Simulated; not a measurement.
[Mn(bdt)3]2- (C₁₈H₁₂MnS₆²⁻), relaxed as a quartet with UKS PBE-D4/def2-SVP, starting from the GFN2-xTB (ALPB water) geometry. Force threshold 0.03 eV/Å.

Single mean-field runs in def2-SVP are fitted with def2-universal-jkfit. A multiply charged anion in the gas phase is held together partly by the finite basis. The highest occupied level of the charge -2 quartet lies above zero (up to 2.12 eV). The electron is either unbound and held by the finite basis, or the level is raised by self-interaction error.

Start:

```xyz
37

Mn    0.016   -0.108    0.081
S     2.175   -0.352    0.836
C     2.445   -2.083    0.991
C     3.702   -2.560    1.352
C     3.908   -3.916    1.503
C     2.863   -4.809    1.301
C     1.615   -4.348    0.938
C     1.397   -2.983    0.774
S    -0.187   -2.401    0.274
H     4.487   -1.837    1.504
H     4.886   -4.275    1.780
H     3.020   -5.868    1.423
H     0.781   -5.011    0.769
S     0.797   -0.166   -2.080
C    -0.611    0.078   -3.108
C    -0.451    0.219   -4.483
C    -1.556    0.381   -5.293
C    -2.831    0.398   -4.742
C    -3.001    0.264   -3.380
C    -1.893    0.111   -2.551
S    -2.112   -0.013   -0.810
H     0.553    0.199   -4.875
H    -1.420    0.494   -6.356
H    -3.697    0.518   -5.374
H    -3.975    0.277   -2.916
S     0.298    2.174    0.066
C    -0.372    2.758    1.585
C    -0.360    4.120    1.868
C    -0.920    4.586    3.039
C    -1.500    3.700    3.938
C    -1.507    2.346    3.673
C    -0.937    1.863    2.498
S    -0.910    0.132    2.181
H     0.094    4.778    1.144
H    -0.906    5.644    3.248
H    -1.948    4.062    4.849
H    -1.944    1.628    4.349
```

```
step   energy (eV)  largest force component (eV/Å)  SCF passes
   1  -115107.6093                           1.202          46
   2  -115108.0347                           0.423          27
   3  -115108.0765                           0.148          26
   4  -115108.0794                           0.101          25
   5  -115108.0816                           0.032          25
   6  -115108.0825                           0.011          26
   7  -115108.0832                           0.023          27
   8  -115108.0837                           0.024          26
   9  -115108.0837                           0.034          25
  10  -115108.0843                           0.013          26
```

Force components are those of the run's own axes.

End:

```xyz
37

Mn    0.047   -0.020    0.018
S     2.259   -0.303    0.703
C     2.466   -2.032    0.935
C     3.713   -2.560    1.344
C     3.894   -3.935    1.567
C     2.813   -4.817    1.383
C     1.567   -4.311    0.975
C     1.367   -2.930    0.744
S    -0.192   -2.331    0.198
H     4.552   -1.859    1.486
H     4.880   -4.316    1.885
H     2.936   -5.900    1.557
H     0.712   -4.991    0.826
S     0.839    0.049   -2.171
C    -0.591    0.147   -3.188
C    -0.471    0.230   -4.595
C    -1.601    0.280   -5.430
C    -2.887    0.247   -4.861
C    -3.025    0.165   -3.465
C    -1.900    0.114   -2.609
S    -2.105    0.044   -0.865
H     0.543    0.254   -5.029
H    -1.473    0.346   -6.524
H    -3.785    0.285   -5.501
H    -4.028    0.140   -3.006
S     0.398    2.282    0.118
C    -0.306    2.801    1.641
C    -0.297    4.166    2.010
C    -0.878    4.609    3.211
C    -1.486    3.678    4.073
C    -1.504    2.317    3.723
C    -0.924    1.854    2.520
S    -0.929    0.141    2.125
H     0.179    4.886    1.325
H    -0.855    5.681    3.469
H    -1.951    4.009    5.018
H    -1.978    1.578    4.390
```

By distances, no bond broke or formed. The bond that changes most is C27–C32, from 1.40 to 1.43 Å (atoms count from 1).

The force fell under the threshold at step 6, but the optimiser went on. No frequencies were taken in this run, so the end may be a saddle point.

It took 35 s on 2 threads of AMD EPYC 7R13 on a shared host and a share (18 GiB) of an NVIDIA H100 80GB HBM3.
